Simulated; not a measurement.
Species: Po I. Configuration: [Hg] 6p4. All-electron calculation, Dirac Kohn-Sham, PBE, spin-unpolarised, spherical densities, finite nucleus; open shells fill j = l - 1/2 first; Fermi nuclear charge, rms radius 5.5628 fm. Program: a radial shooting solver on a logarithmic mesh with Libxc functionals.

Radial electron density D(r) = 4 pi r^2 rho(r):

r (bohr),D(r) (e/bohr)
0.001105,16.49
0.001509,25.26
0.002045,37.35
0.002794,53.94
0.003817,74.38
0.005173,95.87
0.007068,114.8
0.009579,124.3
0.01309,121.3
0.01788,111.8
0.02423,113.2
0.0331,135.9
0.04486,157.9
0.06129,146.7
0.08372,126.2
0.1135,143.2
0.155,141.3
0.2101,94.44
0.287,95.21
0.3921,94.73
0.5314,50.62
0.726,29.96
0.9839,22.57
1.344,11.48
1.836,5.433
2.489,2.872
3.4,1.163
4.608,0.3083
6.295,0.04486
8.6,0.002944

D(r) has 4 maxima, at r = 0.0104, 0.0478, 0.133, 0.340 bohr, and minima at 0.0205, 0.0851, 0.241 bohr, inside which lie 2.03, 11.02, 30.08 electrons.

Cost: the run behind this took 0.21 s (wall time) on one thread (processor not recorded).
